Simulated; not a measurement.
The gradient vanishes at this geometry of C2H4Si (drawn as C#C[SiH3]).

```xyz
7

C      2.0049     0.0000     0.0000
C      0.7770     0.0000     0.0000
Si    -1.0951     0.0000     0.0000
H      3.0786     0.0000     0.0000
H     -1.0580     1.5343     0.0000
H     -1.0580    -1.5343     0.0000
H     -2.6493     0.0000     0.0000
```
Charge 0, spin multiplicity 1.

Question: Minimum or saddle, according to PBE-D3(BJ)/def2-TZVP, restricted?

Answer: First-order saddle, 1631i cm⁻¹. Vibrational wavenumbers (cm⁻¹): 1631i, 127, 184, 519, 590, 743 (the lowest ones). The lowest imaginary mode moves mainly H7, H5, H6. Stepping along it and relaxing lowers the energy by 77.8 kcal/mol: the bonds are kept (that point against this one: H–Si 1.49 against 1.53/1.55 Å; C–Si 1.83 against 1.87 Å; sorted bond angles differing by up to 71°), and the point group is then C3v (minimum). The finite-difference Hessian keeps the D3 coordination weights fixed.  The drop is large because silicon goes from square-planar to tetrahedral coordination.
